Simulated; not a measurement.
Basis sets compared for ZnMe(CN) (C₂H₃NZn). Charge 0, multiplicity 1. Geometry B3LYP-D4/def2-SVP. The program on 4 threads of Intel Xeon on a shared host; times are rough, and most runs start from earlier orbitals.

| atom | x (Å) | y (Å) | z (Å) |
| --- | --- | --- | --- |
| Zn1 | -0.397 | -0.293 | 0.257 |
| C2 | 0.984 | 0.725 | -0.637 |
| H3 | 1.602 | 1.271 | 0.094 |
| H4 | 0.542 | 1.460 | -1.328 |
| H5 | 1.645 | 0.062 | -1.217 |
| C6 | -1.773 | -1.306 | 1.147 |
| N7 | -2.603 | -1.918 | 1.684 |

The 6-31G sets use Cartesian d functions. B3LYP takes the VWN-RPA correlation.

Binding counts from free atoms (Zn singlet, C triplet, H doublet, N quartet) in the same basis, without a counterpoise term.

```tsv
level	functions	energy (Eh)	HOMO (eV)	LUMO (eV)	binding per atom (eV)	wall time
HF/STO-3G	36	-1887.4907	-4.36	4.65	3.10	0.4 s
HF/6-31G	62	-1909.3665	-11.34	1.56	2.52	0.91 s
HF/def2-TZVP	159	-1909.7810	-11.52	1.37	2.67	1.9 s
PBE-D4/def2-SVP	88	-1911.3561	-7.28	-1.24	4.03	1.5 s
PBE-D4/def2-TZVP	159	-1911.7745	-7.52	-1.97	3.97	2.2 s
r2SCAN-D4/def2-TZVP	159	-1912.1130	-7.80	-1.73	3.86	4.3 s
B3LYP-D4/6-31G	62	-1911.8476	-8.23	-1.14	3.83	1.5 s
B3LYP-D4/def2-TZVP	159	-1912.2683	-8.58	-1.43	3.83	3.1 s
PBE0-D4/def2-SVP	88	-1911.3897	-8.62	-0.30	3.92	1.9 s
PBE0-D4/def2-TZVP (with forces)	159	-1911.7962	-8.78	-1.15	3.87	5.5 s
```

Problem. Estimate the rows for PBE-D4/def2-TZVPD, r2SCAN-D4/def2-TZVPD, PBE0-D4/def2-TZVPD.

Solution. 
```tsv
level	functions	energy (Eh)	HOMO (eV)	LUMO (eV)	binding per atom (eV)	wall time
PBE-D4/def2-TZVPD	189	-1911.7757	-7.54	-1.99	3.98	2.7 s
r2SCAN-D4/def2-TZVPD	189	-1912.1139	-7.80	-1.74	3.86	4.2 s
PBE0-D4/def2-TZVPD	189	-1911.7971	-8.79	-1.18	3.87	4.1 s
```
